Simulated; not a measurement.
The numbers below are computed, except where a source is named.
Problem. Isoelectronic series with 2 electrons, each ion in its NIST ground configuration. Level of theory: scalar-relativistic Kohn-Sham, PBE, spin-polarised, spherical densities, finite nucleus; Fermi nuclear charge, rms radius of each element as measured or else 0.836 A^(1/3) + 0.57 fm (a radial shooting solver on a logarithmic mesh with Libxc functionals). Total energies (hartree) and mean radii <r> (bohr):

| ion | configuration | E (hartree) | 1s |
|---|---|---|---|
| Am93+ | [He] | -10396.0528 | 0.01295 |
| Cm94+ | [He] | -10659.5325 | 0.01275 |
| Bk95+ | [He] | -10927.8359 | 0.01254 |
| Cf96+ | [He] | -11201.3541 | 0.01234 |
| Es97+ | [He] | -11480.5231 | 0.01214 |
| Fm98+ | [He] | -11765.1692 | 0.01195 |
| No100+ | [He] | -12352.5544 | 0.01156 |
| Lr101+ | [He] | -12655.0494 | 0.01137 |
| Rf102+ | [He] | -12964.2991 | 0.01119 |
| Db103+ | [He] | -13280.1327 | 0.01100 |
| Sg104+ | [He] | -13602.7603 | 0.01082 |
| Bh105+ | [He] | -13932.4034 | 0.01064 |

Estimate the row of Md99+ ([He]).

Solution. E (hartree) -12055.8524; 1s 0.01175.

Cost: 13 timed runs behind this took 0.04 to 0.08 s of wall time each (median 0.05 s), on one thread (processor not recorded).
